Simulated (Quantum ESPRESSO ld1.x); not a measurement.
Species: Am LXXVII. Configuration: [Ar] 3d1.

Calculated with ld1.x of Quantum ESPRESSO 7.5: scalar-relativistic Kohn-Sham, LDA (Slater exchange, VWN5 correlation), spin-polarised, spherical densities, point nucleus; open shells are filled with parallel spins first.

Energy parts (hartree):
total: -23316.334
kinetic: 29049.696
electron-nucleus: -54315.375
Hartree: 2189.606
exchange-correlation: -240.260

Orbitals (lengths in bohr, moments of r in powers of bohr; r(max) is where P^2 peaks):
orbital	occ.	eigenvalue (hartree)	<r^4>	r(max)	<1/r>
1s up	1	-4857.15	1.641e-07	0.0076	130.6
1s down	1	-4857.14	1.641e-07	0.0076	130.6
2s up	1	-1110.18	0.00002140	0.046	30.98
2s down	1	-1109.91	0.00002139	0.046	30.98
2p up	3	-953.954	0.00001989	0.039	25.33
2p down	3	-953.710	0.00001988	0.039	25.34
3s up	1	-432.428	0.0006203	0.126	12.05
3s down	1	-432.074	0.0006211	0.126	12.04
3p up	3	-387.920	0.0007067	0.129	10.47
3p down	3	-387.579	0.0007079	0.129	10.46
3d up	1	-357.728	0.0004884	0.103	9.685
3d down	0	-357.304	0.0004896	0.103	9.681

The highest occupied level is 3d up at -9734.3 eV. The density falls to 0.001 e/bohr^3 at r = 0.45 bohr.

Run time: the calculation behind this needed 0.72 s on one thread (processor not recorded).
